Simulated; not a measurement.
The numbers below are computed, except where a source is named.
Task: All-electron atom: Rf in [Rn] 5f14 6d2 7s2 (the NIST ground configuration). Code: a radial shooting solver on a logarithmic mesh with Libxc functionals. Model: scalar-relativistic Kohn-Sham, r2SCAN, spin-polarised, spherical densities, finite nucleus; open shells are filled with parallel spins first (spin-orbit coupling, left out, can overturn this in heavy ions); meta-GGA in the generalised Kohn-Sham scheme; Fermi nuclear charge, rms radius 5.95 fm (estimated from 0.836 A^(1/3) + 0.57 fm). Some entries of the table are withheld. Estimate them.

| orbital | occ. | eigenvalue (Ry) | r(max) (bohr) |
|---|---|---|---|
| 1s down | 1 | -11598.71 | 0.006350 |
| 1s up | 1 | -11598.71 | 0.006350 |
| 2s up | 1 | -2282.285 | 0.03946 |
| 2s down | 1 | -2282.282 | 0.03946 |
| 2p up | 3 | -1798.077 | 0.03520 |
| 2p down | 3 | -1798.075 | 0.03520 |
| 3s down | 1 | -599.3772 | 0.1129 |
| 3s up | 1 | -599.3767 | 0.1129 |
| 3p down | 3 | -468.1985 | 0.1190 |
| 3p up | 3 | -468.1980 | 0.1190 |
| 3d up | 5 | -375.3398 | 0.09809 |
| 3d down | 5 | -375.3389 | 0.09809 |
| 4s up | 1 | -164.0196 | 0.2502 |
| 4s down | 1 | -164.0183 | 0.2502 |
| 4p up | 3 | -121.3150 | 0.2737 |
| 4p down | 3 | -121.3141 | 0.2737 |
| 4d up | 5 | -85.74785 | 0.2762 |
| 4d down | 5 | -85.74647 | 0.2762 |
| 4f up | 7 | -50.77950 | 0.2353 |
| 4f down | 7 | -50.77832 | 0.2353 |
| 5s up | 1 | -38.90812 | 0.5064 |
| 5s down | 1 | -38.90396 | 0.5064 |
| 5p up | 3 | -25.14345 | 0.5701 |
| 5p down | 3 | -25.14089 | 0.5701 |
| 5d up | 5 | -12.69386 | 0.6317 |
| 5d down | 5 | -12.69262 | 0.6318 |
| 6s up | 1 | -5.78470 | 1.050 |
| 6s down | 1 | -5.76323 | 1.049 |
| 6p up | 3 | -2.54834 | 1.285 |
| 6p down | 3 | -2.48598 | 1.279 |
| 5f up | 7 | -1.31137 | (1) |
| 5f down | 7 | -1.29824 | (2) |
| 7s up | 1 | (3) | 2.758 |
| 7s down | 1 | (4) | 2.846 |
| 6d up | 2 | -0.18671 | 1.939 |
| 7p up | 0 | (5) | 4.117 |
| 6d down | 0 | -0.08628 | 1.926 |
| 7p down | 0 | (6) | 4.118 |

Result: 
(1) 5f up r(max) (bohr): 0.7401
(2) 5f down r(max) (bohr): 0.7397
(3) 7s up eigenvalue (Ry): -0.47040
(4) 7s down eigenvalue (Ry): -0.38997
(5) 7p up eigenvalue (Ry): -0.08636
(6) 7p down eigenvalue (Ry): -0.03189

Cost: the calculation behind this took 0.54 s of wall time on one thread (processor not recorded).
